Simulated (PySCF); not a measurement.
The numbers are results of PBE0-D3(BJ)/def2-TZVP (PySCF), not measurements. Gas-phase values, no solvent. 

Reference species (SMILES): `[C]([AlH2])[SiH3]` (neutral, multiplicity 3).

| Property | Result |
|---|---|
| dipole moment | 0.10 D |
| highest occupied spin orbital | -7.12 eV |

After one change: the dipole moment rises by 2.95 D; the highest occupied spin orbital decreases by 0.59 eV.

### Question
What was changed between the two runs? The new species is one of these.
A. `B[C][SiH3]`
B. `[SiH3][C][SiH3]`
C. `O=C[C][SiH3]`
D. `N#C[C][SiH3]`

### Answer
C, `O=C[C][SiH3]`
